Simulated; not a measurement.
Computed with an electronic-structure code on PBE0-D4/def2-TZVP structures; ΔE is electronic, products minus reactants. CCSD(T)/CBS is the MP2 limit (def2-TZVPP, def2-QZVPP) plus CCSD(T) − MP2 in def2-TZVPP, frozen cores. This one scheme is used for every species. DFT in def2-TZVPP. B3LYP here is the variant with VWN-RPA as its local correlation; programs differ in this. For As outer-core shells are correlated without core-valence functions, which leaves a few kJ/mol of doubt a bond. Scalar relativity is left out up to krypton. Each species was taken in one conformer, which may not be the lowest.

`BOCCO` + `N[AsH2]` → `B[AsH]N` + `OCCO`  (ligand exchange at a B–O bond)

| level | ΔE (kcal/mol) | difference from CCSD(T)/CBS |
| --- | --- | --- |
| PBE-D4 | 27.2 | -1.6 |
| r2SCAN-D4 | 28.4 | -0.4 |
| PBE0-D4 | 27.8 | -1.0 |
| B3LYP-D4 | 30.7 | 1.9 |
| ωB97X-V | 30.0 | 1.2 |
| ωB97M-V | 30.5 | 1.7 |
| B2PLYP | 30.7 | 1.9 |
| PBE | 27.3 | -1.5 |
| r2SCAN | 28.3 | -0.5 |
| PBE0 | 27.9 | -0.9 |
| B3LYP | 31.1 | 2.3 |
| HF/def2-TZVPP | 33.4 | 4.6 |
| MP2/def2-TZVPP | 29.3 | 0.5 |
| SCS-MP2/def2-TZVPP | 30.7 | 1.9 |
| CCSD/def2-TZVPP | 29.8 | 1.0 |
| CCSD(T)/def2-TZVPP | 29.4 | 0.6 |
| HF/def2-QZVPP | 33.8 | 5.0 |
| MP2/def2-QZVPP | 29.1 | 0.3 |
| SCS-MP2/def2-QZVPP | 30.5 | 1.7 |
| HF/CBS(def2) | 33.8 | 5.0 |
| MP2/CBS(def2) | 28.7 | -0.1 |
| CCSD/CBS(def2) | 29.2 | 0.4 |
| CCSD(T)/CBS | 28.8 | 0 |

Largest T1 diagnostic among the species: 0.014.

In def2-TZVPP, CCSD(T) changes the Hartree–Fock value by −4.0 kcal/mol (the triples alone add −0.4 kcal/mol) and MP2 changes it by −4.0 kcal/mol.

CCSD(T)/CBS has its own doubt, a few kJ/mol and more with outer-core shells, so smaller differences from it don't rank the levels.

Wall-clock times of runs on species here (6 to 12 atoms): PBE-D4/def2-TZVPP single point (4 runs), 1.4 to 3 s each on 2 to 4 threads; B97M-V/def2-TZVPP single point (2 runs), 4.3 to 8 s each on 2 threads; MP2/def2-QZVPP single point (3 runs), 11 to 37 s each on 2 to 4 threads; PBE0-D4/def2-TZVP vibrational analysis (2 runs), 45 to 77 s each on 2 threads. They ran on various AMD EPYC, Arm Neoverse and Intel Xeon processors. The hosts were shared with other jobs. The program was a development build.
